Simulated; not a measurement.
Values are calculated unless marked as measured or tabulated.
All-electron atom: neutral rhodium in [Kr] 4d7.75 5s1 6s0.25 (fractional occupations, a model configuration).

Code: a radial shooting solver on a logarithmic mesh with Libxc functionals. Model: Dirac Kohn-Sham, PBE, spin-unpolarised, spherical densities, finite nucleus; open shells fill j = l - 1/2 first; Fermi nuclear charge, rms radius 4.4945 fm.

Energy parts (hartree):
total: -4784.89548
kinetic: 4988.29472
electron-nucleus: -11580.91168
Hartree: 1946.44484
exchange-correlation: -138.72336

Orbitals (lengths in bohr, moments of r in powers of bohr; <r^-3> diverges for s and p1/2; r(max) is where P^2 peaks):
\begin{tabular}{lrrrrrrr}
orbital & occ. & eigenvalue (hartree) & <r> & r(max) & <r^-3> & <r^4> & small-component weight \\ \hline
1s1/2 & 2 & -846.2392 & 0.03263 & 0.02117 & - & 5.367e-06 & 2.71e-02 \\
2s1/2 & 2 & -122.7179 & 0.1416 & 0.1199 & - & 0.0009678 & 5.62e-03 \\
2p1/2 & 2 & -113.6269 & 0.1203 & 0.09294 & - & 0.0006351 & 5.63e-03 \\
2p3/2 & 4 & -108.3124 & 0.1252 & 0.09702 & 3021 & 0.0007234 & 5.42e-03 \\
3s1/2 & 2 & -21.99021 & 0.3904 & 0.3516 & - & 0.04694 & 1.55e-03 \\
3p1/2 & 2 & -18.43190 & 0.3831 & 0.3383 & - & 0.04726 & 1.50e-03 \\
3p3/2 & 4 & -17.51763 & 0.3938 & 0.3479 & 527.7 & 0.05251 & 1.44e-03 \\
3d3/2 & 4 & -11.21858 & 0.3683 & 0.2898 & 79.62 & 0.05000 & 1.33e-03 \\
3d5/2 & 6 & -11.03828 & 0.3718 & 0.2926 & 75.34 & 0.05171 & 1.31e-03 \\
4s1/2 & 2 & -3.10221 & 0.9800 & 0.8817 & - & 1.794 & 3.77e-04 \\
4p1/2 & 2 & -2.02221 & 1.060 & 0.9278 & - & 2.643 & 3.24e-04 \\
4p3/2 & 4 & -1.87880 & 1.091 & 0.9525 & 82.74 & 2.980 & 3.08e-04 \\
4d3/2 & 4 & -0.29273 & 1.547 & 1.137 & 6.732 & 19.60 & 1.69e-04 \\
4d5/2 & 3.75 & -0.27799 & 1.572 & 1.149 & 6.268 & 21.17 & 1.64e-04 \\
5s1/2 & 1 & -0.20060 & 3.179 & 2.593 & - & 232.2 & 3.72e-05 \\
5p1/2 & 0 & -0.06404 & 4.775 & 3.515 & - & 1579 & 1.59e-05 \\
5p3/2 & 0 & -0.05911 & 5.013 & 3.666 & 2.781 & 1937 & 1.44e-05 \\
6s1/2 & 0.25 & -0.02462 & 11.80 & 10.76 & - & 36620 & 2.42e-06 \\
\end{tabular}

The highest occupied level is 6s1/2 at -0.670 eV. The configuration is held as typed, so some empty levels lie below it. The electron density at the nucleus is 1.21e+05 e/bohr^3.

Time and hardware: the run behind this took 0.19 s of wall time on one thread (processor not recorded).
